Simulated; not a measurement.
Reaction (atomization): `NB1BC1` → 2 B• + C• + 5 H• + N•

Computed with an electronic-structure code on PBE0-D4/def2-TZVP structures; ΔE is electronic, products minus reactants. CCSD(T)/CBS is the MP2 limit (def2-TZVPP, def2-QZVPP) plus CCSD(T) − MP2 in def2-TZVPP, frozen cores. This one scheme is used for every species, atoms too. Functionals use def2-TZVPP. B3LYP here is the variant with VWN-RPA as its local correlation; programs differ in this. Open shells (•) are unrestricted, without spin–orbit coupling. Spin–orbit coupling would lower the free atoms: a little for B, C. Each species was taken in one conformer, which may not be the lowest.

```csv
level,ΔE (kJ/mol),difference from CCSD(T)/CBS
LDA (SPW92),3921.2,545.2
PBE-D4,3510.5,134.5
B3LYP-D4,3426.1,50.1
r2SCANh-D4,3414.3,38.3
BHLYP-D4,3324.2,-51.8
ωB97M-V,3429.8,53.8
revPBE,3373.2,-2.8
BLYP,3394.1,18.1
r2SCAN0,3380.5,4.5
LC-ωPBE,3418.9,42.9
HF/def2-TZVPP,2488.1,-887.9
MP2/def2-TZVPP,3358.0,-18.0
SCS-MP2/def2-TZVPP,3337.2,-38.8
CCSD(T)/def2-TZVPP,3289.4,-86.6
HF/CBS(def2),2493.1,-882.9
MP2/CBS(def2),3444.6,68.6
CCSD(T)/CBS,3376.0,0
```

(1) What do rigid-rotor, harmonic-oscillator terms from PBE0-D4/def2-TZVP frequencies (298.15 K, 1 bar) make of the CCSD(T)/CBS value? (Best estimate.)

Largest T1 diagnostic among the species: 0.014.

## Answers

(1) The program gave: ΔZPE = -177.2 kJ/mol, ΔH = +3238.8 kJ/mol, ΔS = 907 J/(mol·K), ΔG = +2968.5 kJ/mol. Open shells count their whole term as degenerate.

From BLYP to BHLYP (50 % exact exchange), in def2-TZVPP and without D4, ΔE moves by −84.5 kJ/mol: exact exchange takes away binding that semilocal exchange gives to molecules. Leaving LDA and LC-ωPBE aside and taking each functional with its dispersion term where it has one, the values spread over 186.4 kJ/mol, from BHLYP-D4 to PBE-D4. LDA lies +423.4 kJ/mol from PBE without D4, its usual overbinding. The D4 term adds +20.4 kJ/mol with B3LYP and +10.5 kJ/mol with PBE0; it sums over pairs of atoms, weighted by their polarisabilities, and B3LYP, whose exchange is more repulsive, gets the larger term.

For atomizations the MP2-based limit and the directly extrapolated one differ by several kJ/mol either way, and by 10 to 25 for some Ge, Se and Sn compounds, so smaller differences from it don't rank the levels.

Wall-clock times of runs on species here (9 atoms): LC-wPBE/def2-TZVPP single point, 2.5 s; BHLYP-D4/def2-TZVPP single point, 2.6 s; B3LYP-D4/def2-TZVPP single point, 3.6 s; wB97M-V/def2-TZVPP single point, 10 s; PBE0-D4/def2-TZVP relaxation, 22 s; PBE0-D4/def2-TZVP vibrational analysis, 94 s. They ran on 2 threads of Arm Neoverse V1. The hosts were shared, so the times are rough. The program was a development build.
